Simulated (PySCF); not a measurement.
This PySCF input asks for the NMR shieldings of `B/C=C\[CH2][GeH2][C]#C`, C₅H₉BGe; the geometry comes from GFN2-xTB.

```python
import basis_set_exchange as bse
import numpy as np
from pyscf import gto, dft
from pyscf.prop import nmr

atoms = """
B    -2.107878    1.097271    1.606535
C    -2.291595   -0.228042    0.856612
C    -1.488210   -0.735003   -0.096240
C    -0.254403   -0.113644   -0.619811
Ge    1.325960   -0.711860    0.436183
C     2.882991    0.132444   -0.256503
C     3.840409    0.695093   -0.719569
H    -2.820636    1.353269    2.499918
H    -1.267732    1.860963    1.318591
H    -3.141812   -0.850232    1.121479
H    -1.711116   -1.710708   -0.521376
H    -0.090886   -0.395601   -1.661504
H    -0.291556    0.972192   -0.551910
H     1.179897   -0.337953    1.881901
H     1.541469   -2.199437    0.344509
H     4.687498    1.180192   -1.115261
"""
names = dict.fromkeys(["B", "C", "Ge", "H"], "pcSseg-1")
basis = {el: gto.basis.parse(bse.get_basis(n, elements=[el], fmt="nwchem")) for el, n in names.items()}
mol = gto.M(atom=atoms, basis=basis, charge=0, verbose=0)
mf = dft.RKS(mol, xc="PBE0")
mf.grids.level = 2
mf.grids.alignment = dft.numint.BLKSIZE   # the property module wants whole blocks of grid points
mf.conv_tol = 1e-9
mf.kernel()

calc = nmr.RKS(mf)   # GIAO
C = mf.mo_coeff
Co = C[:, mf.mo_occ > 0]
resp = mf.gen_response(singlet=True, hermi=2)
def vind(x):   # induced exchange potential for any number of trial vectors
    d = np.einsum("pi,xij,qj->xpq", C, 2 * x.reshape(-1, C.shape[1], Co.shape[1]), Co, optimize=True)
    return np.einsum("xpq,pi,qj->xij", resp(d - d.transpose(0, 2, 1)), C, Co, optimize=True).ravel()
mo1, _ = nmr.rhf.solve_mo1(calc, with_cphf=vind)
sigma = calc.kernel(mo1)
for i, s in enumerate(sigma):   # ppm
    w = np.linalg.eigvalsh((s + s.T) / 2)
    print("%2d %-2s iso %8.1f  s11 %8.1f  s22 %8.1f  s33 %8.1f" % (i, mol.atom_pure_symbol(i), w.mean(), *w))
```

Task: What are the results?

Result: 
```
 0 B  iso     34.7  s11    -21.0  s22    -13.8  s33    138.9
 1 C  iso     45.1  s11    -77.9  s22     37.1  s33    176.2
 2 C  iso     14.4  s11   -111.9  s22      1.7  s33    153.5
 3 C  iso    161.0  s11    129.1  s22    171.4  s33    182.6
 4 Ge iso   1494.4  s11   1368.9  s22   1506.5  s33   1607.7
 5 C  iso    100.6  s11      1.9  s22      7.2  s33    292.7
 6 C  iso     82.2  s11     -3.4  s22     -1.2  s33    251.2
 7 H  iso     24.9  s11     20.5  s22     26.5  s33     27.6
 8 H  iso     24.4  s11     16.8  s22     26.4  s33     30.0
 9 H  iso     24.6  s11     21.4  s22     24.0  s33     28.3
10 H  iso     24.1  s11     20.6  s22     22.9  s33     28.8
11 H  iso     29.5  s11     25.1  s22     28.1  s33     35.2
12 H  iso     28.0  s11     24.1  s22     26.8  s33     33.1
13 H  iso     27.8  s11     21.5  s22     23.3  s33     38.7
14 H  iso     27.3  s11     20.7  s22     22.7  s33     38.5
15 H  iso     29.8  s11     24.5  s22     24.6  s33     40.3
```

These numbers come from an equivalent density-fitted implementation of the same equations, which agrees with the script to about 0.01 ppm for H and up to a few tenths of a ppm for heavy atoms, so last digits may differ.

Relativistic effects, spin–orbit coupling among them, are left out; they matter for Ge and for the light atoms bonded to it.

Size and cost of the density-fitted run: 188 basis functions, 26 s wall time on 1 thread of an Arm Neoverse V2, shared host; peak memory 0.8 GiB.
